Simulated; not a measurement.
Basis-set series for C2H6AlClO, SMILES `[AlH2][O]CCCl`. Charge 0, multiplicity 1. All single points use the PBE0-D4/def2-TZVP geometry. It is one conformer, not always the lowest.

```xyz
11

Al   -2.1611   -0.0719    0.8319
O    -0.8046   -0.4901   -0.0895
C     0.2486    0.2430   -0.6418
C     1.5586   -0.3173   -0.1295
Cl    2.9273    0.5543   -0.8589
H    -2.3651    1.4503    1.2168
H    -3.1122   -1.2608    1.2361
H     0.2267    0.1581   -1.7339
H     0.1881    1.3107   -0.3925
H     1.6561   -1.3701   -0.3906
H     1.6376   -0.2061    0.9518
```

| functional | basis | functions | energy (Eh) | HOMO (eV) | LUMO (eV) |
| --- | --- | --- | --- | --- | --- |
| PBE0-D4 | def2-SVP | 108 | -856.92505 | -8.16 | -1.09 |
| PBE0-D4 | def2-QZVPP | 491 | -857.37995 | -8.33 | -1.28 |
| ωB97M-V | def2-SVP | 108 | -857.25242 | -10.45 | 0.61 |
| ωB97M-V | def2-QZVPP | 491 | -857.71141 | -10.67 | 0.09 |

**Question.** Give the rows for def2-TZVPP. (An estimate is asked.)

**Answer.** Computed: 
```
functional       basis  functions  energy (Eh)  HOMO (eV)  LUMO (eV)
   PBE0-D4  def2-TZVPP        261   -857.34963      -8.29      -1.22
   ωB97M-V  def2-TZVPP        261   -857.68221     -10.63       0.36
```

Positive LUMOs are unbound and depend on the basis.

Wall-clock times of runs on this molecule (11 atoms): PBE0-D4/def2-SVP single point, 1.4 s; B97M-V/def2-TZVPP single point, 12 s; wB97M-V/def2-TZVPP single point, 14 s; PBE0-D4/def2-TZVP vibrational analysis, 3.1 min. They ran on 4 threads of Arm Neoverse V1. The hosts were shared, so the times are rough. The program was a development build.
